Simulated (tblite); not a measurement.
A geometry optimisation, step by step.

C₄H₁₂FNSi₂.
Atom-mapped SMILES: `[F:1][CH2:2][Si@:3]1([CH2:4][SiH3:5])[CH2:6][CH2:7][NH:8]1` (hydrogens: H9, H10 on C2; H11, H12 on C4; H13, H14, H15 on Si5; H16, H17 on C6; H18, H19 on C7; H20 on N8)

Computed with GFN2-xTB (tblite), gas phase: L-BFGS steps from a force-field or distance-geometry start until the largest atomic force falls under 0.01 eV/Å. 8 of its 172 geometries are shown.

Step 0: E = -699.7655 eV, largest atomic force 3.687 eV/Å
```
atom  x, y, z in Å  |  force x, y, z in eV/Å
F1      0.290    2.661   -0.016   -0.112   0.001   0.624
C2     -0.162    1.736    0.911   -0.219   0.562   1.567
Si3    -0.183    0.091    0.069   -1.123  -1.679  -0.977
C4      1.393   -0.551   -0.606    1.244  -0.789  -1.126
Si5     2.786   -0.483    0.638    1.157  -0.101   0.372
C6     -1.532    0.000   -1.242   -0.088   2.931  -1.914
C7     -2.511   -0.484   -0.212    0.733  -0.490  -1.077
N8     -1.416   -1.061    0.575   -0.289  -2.087   3.026
H9     -1.196    1.980    1.238    0.562   0.368  -0.308
H10     0.469    1.746    1.839   -0.223   0.385  -0.870
H11     1.685    0.056   -1.484   -0.155  -0.385   0.389
H12     1.289   -1.601   -0.966   -0.062   0.768   0.188
H13     3.639    0.696    0.373   -0.236  -0.146   0.131
H14     3.659   -1.670    0.468   -0.190   0.194   0.053
H15     2.301   -0.470    2.025    0.004   0.022  -0.111
H16    -1.754    1.024   -1.576   -0.361  -0.604  -1.110
H17    -1.287   -0.742   -2.007   -0.446   0.570  -0.079
H18    -3.011    0.382    0.259    0.108  -0.872   0.126
H19    -3.190   -1.242   -0.621   -0.150   0.352   0.539
H20    -1.275   -2.057    0.332   -0.155   0.999   0.558
```

Step 24: E = -701.0433 eV, largest atomic force 0.320 eV/Å
```
atom  x, y, z in Å  |  force x, y, z in eV/Å
F1      0.413    2.774    0.225    0.009  -0.110   0.000
C2     -0.108    1.671    0.878    0.036  -0.013   0.006
Si3    -0.209    0.079   -0.213   -0.045   0.033  -0.107
C4      1.532   -0.578   -0.634   -0.092  -0.048  -0.098
Si5     2.903   -0.493    0.699   -0.065  -0.017  -0.104
C6     -1.736    0.156   -1.405    0.265   0.172  -0.049
C7     -2.524   -0.586   -0.320    0.002   0.029  -0.218
N8     -1.398   -0.926    0.538   -0.013  -0.093   0.014
H9     -1.111    1.956    1.216    0.151   0.046   0.034
H10     0.535    1.500    1.749   -0.100   0.097  -0.026
H11     1.915   -0.057   -1.513   -0.094   0.082   0.074
H12     1.418   -1.612   -0.960    0.006  -0.054   0.071
H13     3.702    0.717    0.507   -0.070   0.059   0.037
H14     3.808   -1.635    0.527   -0.024  -0.037  -0.030
H15     2.372   -0.550    2.063   -0.068   0.014  -0.020
H16    -2.145    1.124   -1.687    0.068  -0.085   0.086
H17    -1.623   -0.436   -2.315   -0.031   0.055   0.186
H18    -3.231    0.083    0.188    0.028  -0.078   0.049
H19    -3.079   -1.449   -0.686    0.031  -0.142  -0.004
H20    -1.440   -1.728    1.140    0.006   0.089   0.099
```

Step 49: E = -701.1795 eV, largest atomic force 0.160 eV/Å
```
atom  x, y, z in Å  |  force x, y, z in eV/Å
F1      0.675    2.694    0.166    0.053   0.023  -0.029
C2      0.006    1.730    0.895   -0.005   0.012  -0.014
Si3    -0.235    0.120   -0.139    0.015  -0.046  -0.020
C4      1.442   -0.595   -0.661    0.040  -0.008   0.001
Si5     2.810   -0.513    0.658    0.007   0.012   0.089
C6     -1.713    0.185   -1.357    0.000  -0.011   0.003
C7     -2.471   -0.736   -0.392   -0.018   0.012  -0.045
N8     -1.361   -1.017    0.510   -0.083   0.132   0.036
H9     -0.942    2.180    1.197   -0.048   0.047   0.010
H10     0.607    1.558    1.789    0.021  -0.034   0.026
H11     1.798   -0.054   -1.536   -0.007   0.025  -0.054
H12     1.299   -1.625   -0.980   -0.024  -0.033   0.001
H13     3.476    0.786    0.578   -0.010   0.028   0.027
H14     3.818   -1.563    0.473   -0.052   0.002  -0.075
H15     2.216   -0.689    1.987    0.012  -0.014   0.024
H16    -2.200    1.140   -1.526    0.010  -0.008   0.050
H17    -1.534   -0.273   -2.322   -0.009  -0.043  -0.025
H18    -3.307   -0.225    0.099    0.063  -0.052   0.008
H19    -2.847   -1.656   -0.847   -0.015   0.004  -0.046
H20    -1.545   -1.436    1.405    0.050  -0.050   0.032
```

Step 73: E = -701.2404 eV, largest atomic force 0.078 eV/Å
```
atom  x, y, z in Å  |  force x, y, z in eV/Å
F1      1.035    2.562    0.142   -0.011   0.002   0.024
C2      0.122    1.811    0.860   -0.013   0.023   0.001
Si3    -0.289    0.205   -0.105   -0.003   0.013  -0.001
C4      1.356   -0.578   -0.641    0.011  -0.010  -0.015
Si5     2.732   -0.523    0.672    0.031   0.004   0.033
C6     -1.756    0.185   -1.337   -0.015   0.005   0.004
C7     -2.441   -0.827   -0.412    0.016  -0.005  -0.006
N8     -1.490   -0.742    0.690   -0.038  -0.052   0.044
H9     -0.740    2.457    1.036    0.001   0.030   0.007
H10     0.599    1.589    1.818   -0.036   0.013  -0.019
H11     1.728   -0.065   -1.527    0.000  -0.001  -0.023
H12     1.179   -1.612   -0.934    0.008  -0.014  -0.033
H13     3.255    0.833    0.815   -0.003  -0.004  -0.015
H14     3.811   -1.420    0.247    0.018  -0.007   0.003
H15     2.213   -0.976    1.968   -0.012  -0.032  -0.009
H16    -2.326    1.103   -1.444    0.034   0.008   0.010
H17    -1.548   -0.201   -2.329   -0.022  -0.023   0.011
H18    -3.449   -0.538   -0.099    0.032   0.003   0.006
H19    -2.493   -1.828   -0.854    0.029   0.005   0.025
H20    -1.504   -1.425    1.429   -0.026   0.043  -0.047
```

Step 98: E = -701.2517 eV, largest atomic force 0.048 eV/Å
```
atom  x, y, z in Å  |  force x, y, z in eV/Å
F1      1.093    2.580    0.225    0.008  -0.020   0.003
C2      0.077    1.874    0.842   -0.006   0.006  -0.021
Si3    -0.271    0.238   -0.099   -0.003  -0.021  -0.008
C4      1.356   -0.569   -0.664    0.005   0.022   0.009
Si5     2.725   -0.599    0.658    0.012   0.030  -0.035
C6     -1.736    0.170   -1.329   -0.028  -0.019  -0.001
C7     -2.401   -0.834   -0.381   -0.017  -0.012  -0.012
N8     -1.474   -0.680    0.734    0.020   0.005  -0.016
H9     -0.784    2.544    0.876    0.009   0.003   0.016
H10     0.414    1.683    1.863   -0.002   0.006  -0.010
H11     1.740   -0.025   -1.527    0.005   0.000   0.011
H12     1.153   -1.584   -1.009    0.006   0.023   0.018
H13     3.198    0.763    0.894   -0.003  -0.026   0.032
H14     3.837   -1.422    0.172    0.012  -0.013  -0.011
H15     2.218   -1.187    1.903   -0.020   0.004  -0.001
H16    -2.315    1.080   -1.446    0.003  -0.013  -0.007
H17    -1.534   -0.238   -2.314   -0.009   0.012   0.008
H18    -3.423   -0.576   -0.092    0.010   0.017   0.011
H19    -2.404   -1.850   -0.789    0.010  -0.002   0.000
H20    -1.473   -1.356    1.479   -0.012  -0.001   0.014
```

Step 122: E = -701.2607 eV, largest atomic force 0.057 eV/Å
```
atom  x, y, z in Å  |  force x, y, z in eV/Å
F1      1.200    2.519    0.275   -0.023   0.033  -0.018
C2      0.056    1.932    0.783    0.020   0.010  -0.028
Si3    -0.276    0.264   -0.110    0.024   0.007   0.005
C4      1.377   -0.474   -0.686    0.019  -0.022   0.011
Si5     2.707   -0.668    0.662   -0.012  -0.053   0.007
C6     -1.753    0.116   -1.323    0.007   0.001   0.020
C7     -2.390   -0.860   -0.328    0.010   0.011   0.006
N8     -1.443   -0.661    0.760    0.039   0.035  -0.018
H9     -0.749    2.661    0.663    0.032   0.005  -0.009
H10     0.240    1.793    1.849   -0.016  -0.037   0.027
H11     1.786    0.159   -1.475    0.005  -0.024   0.019
H12     1.200   -1.453   -1.131   -0.022   0.029  -0.044
H13     3.164    0.630    1.139   -0.008   0.030   0.020
H14     3.841   -1.404    0.087   -0.011   0.010   0.011
H15     2.158   -1.453    1.777    0.010   0.028  -0.022
H16    -2.349    1.011   -1.472   -0.008  -0.018  -0.018
H17    -1.548   -0.327   -2.292   -0.023   0.021   0.029
H18    -3.405   -0.592   -0.022    0.003  -0.029  -0.033
H19    -2.390   -1.889   -0.699   -0.034   0.001   0.003
H20    -1.430   -1.294    1.541   -0.011  -0.035   0.033
```

Step 147: E = -701.2671 eV, largest atomic force 0.025 eV/Å
```
atom  x, y, z in Å  |  force x, y, z in eV/Å
F1      1.283    2.504    0.323    0.004   0.021  -0.010
C2      0.053    2.003    0.704   -0.003  -0.013  -0.020
Si3    -0.264    0.305   -0.139    0.008  -0.003   0.023
C4      1.403   -0.390   -0.728   -0.015   0.001   0.010
Si5     2.636   -0.776    0.668    0.001   0.005   0.003
C6     -1.771    0.071   -1.301    0.011   0.001   0.000
C7     -2.350   -0.888   -0.257    0.007   0.002  -0.002
N8     -1.377   -0.626    0.794    0.008   0.021  -0.006
H9     -0.681    2.767    0.443   -0.009   0.015  -0.003
H10     0.085    1.912    1.791    0.001  -0.010   0.012
H11     1.869    0.341   -1.387   -0.002  -0.003  -0.014
H12     1.239   -1.288   -1.321    0.006  -0.012  -0.010
H13     2.979    0.446    1.389    0.003  -0.001   0.017
H14     3.844   -1.361    0.077    0.012  -0.004  -0.006
H15     2.054   -1.752    1.595   -0.019  -0.002   0.004
H16    -2.399    0.939   -1.472   -0.006  -0.005   0.008
H17    -1.578   -0.405   -2.256    0.003   0.013  -0.013
H18    -3.366   -0.641    0.063    0.003  -0.002   0.013
H19    -2.333   -1.928   -0.594   -0.013  -0.014  -0.003
H20    -1.333   -1.223    1.603    0.002  -0.012  -0.001
```

Step 171: E = -701.2692 eV, largest atomic force 0.010 eV/Å
```
atom  x, y, z in Å  |  force x, y, z in eV/Å
F1      1.254    2.544    0.248   -0.007   0.002  -0.004
C2      0.061    2.003    0.690    0.000   0.004   0.000
Si3    -0.255    0.305   -0.155    0.000   0.008   0.006
C4      1.411   -0.394   -0.736    0.000   0.001  -0.005
Si5     2.615   -0.775    0.687    0.002   0.002  -0.003
C6     -1.779    0.085   -1.297   -0.003  -0.006   0.005
C7     -2.341   -0.888   -0.256   -0.003  -0.005   0.008
N8     -1.349   -0.643    0.781    0.001   0.002   0.001
H9     -0.708    2.751    0.482    0.004  -0.005   0.001
H10     0.157    1.897    1.772   -0.001  -0.001  -0.005
H11     1.888    0.329   -1.397   -0.004   0.000   0.000
H12     1.251   -1.297   -1.325    0.004   0.001   0.000
H13     2.944    0.445    1.417    0.000  -0.004   0.003
H14     3.837   -1.365    0.129   -0.002  -0.004   0.002
H15     1.995   -1.742    1.601    0.007  -0.003   0.003
H16    -2.411    0.955   -1.441    0.002   0.002   0.000
H17    -1.605   -0.374   -2.263    0.004   0.003  -0.001
H18    -3.349   -0.643    0.089   -0.004   0.001  -0.002
H19    -2.336   -1.925   -0.606    0.002   0.001  -0.005
H20    -1.286   -1.258    1.576   -0.003   0.003  -0.004
```

**Question.** Summarise the path.

**Answer.** The energy falls by 1.5037 eV from step 0 to step 171; nine tenths of that is first reached at step 32. It rises by more than 0.2 meV at step 19. The largest force goes from 3.687 to 0.010 eV/Å. Among the bonds C2–Si3 changes most, from 1.848 to 1.923 Å; the atoms move by 0.803 Å rms after alignment.

**Question.** Follow the three bonds and two angles with the largest change from start to end.

**Answer.** 
```tsv
step	E above end (eV)	largest force (eV/Å)	C2–Si3 (Å)	Si3–C4 (Å)	Si3–N8 (Å)	Si3–N8–H20 (°)	C2–Si3–C4 (°)
0	1.5037	3.687	1.848	1.831	1.761	117.8	118.0
7	0.5278	0.612	1.911	1.879	1.765	112.8	115.5
15	0.3478	0.469	1.925	1.890	1.741	128.4	114.2
22	0.2515	0.197	1.935	1.909	1.734	136.8	112.1
30	0.1689	0.410	1.932	1.896	1.719	139.6	111.1
37	0.1159	0.136	1.930	1.890	1.724	136.7	111.3
45	0.0986	0.119	1.933	1.896	1.729	135.9	111.1
52	0.0819	0.129	1.929	1.898	1.724	136.9	109.9
59	0.0572	0.212	1.926	1.901	1.722	140.5	109.1
67	0.0361	0.100	1.923	1.902	1.725	137.6	107.7
74	0.0281	0.088	1.917	1.901	1.724	136.0	107.6
82	0.0246	0.047	1.919	1.902	1.726	136.5	108.2
89	0.0223	0.055	1.919	1.902	1.728	136.3	108.9
97	0.0180	0.073	1.919	1.903	1.728	135.2	110.4
104	0.0153	0.046	1.918	1.901	1.726	135.9	110.7
112	0.0129	0.038	1.919	1.901	1.725	136.0	110.6
119	0.0107	0.056	1.922	1.901	1.726	136.2	110.1
126	0.0062	0.034	1.921	1.900	1.725	136.9	108.7
134	0.0046	0.036	1.922	1.899	1.725	137.1	108.5
141	0.0032	0.029	1.921	1.898	1.724	136.9	108.5
149	0.0018	0.023	1.921	1.898	1.724	136.7	108.4
156	0.0008	0.023	1.923	1.899	1.725	136.4	108.5
164	0.0004	0.032	1.922	1.898	1.725	136.5	108.7
171	0.0000	0.010	1.923	1.898	1.724	136.5	108.4
```

What follows is the cost of the whole relaxation. On one thread of an Arm Neoverse N1, shared host, this took 2.7 s.
